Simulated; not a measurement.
Ra IV, 85 electrons, occupied as [Hg] 6p5. Method: scalar-relativistic Kohn-Sham, LB94 model potential, spin-polarised, spherical densities, finite nucleus; open shells are filled with parallel spins first (spin-orbit coupling, left out, can overturn this in heavy ions); Fermi nuclear charge, rms radius 5.7211 fm; computed with a radial shooting solver on a logarithmic mesh with Libxc functionals.

Normalised radial functions P(r) = r R(r), r in bohr:

r         7s down
0.000909   0.0253
0.001457   0.0342
0.002318   0.0443
0.003716   0.0539
0.005909   0.0576
0.009474   0.0467
0.01507    0.0110
0.02416   -0.0485
0.03842   -0.0874
0.06159   -0.0265
0.09796    0.1062
0.157      0.0507
0.2498    -0.1658
0.4004     0.0370
0.6369     0.2286
1.021     -0.2531
1.624     -0.2314
2.603      0.5209
4.14       0.5368
6.638      0.0917
10.56      0.0019

7s down (empty): eigenvalue -25.690 eV, 6 radial nodes at r = 0.0166, 0.0677, 0.174, 0.383, 0.826, 1.89 bohr, <r> = 3.43 bohr, 90 % of the charge inside 4.78 bohr.

Time and hardware: the run behind this took 0.52 s on one thread (processor not recorded).
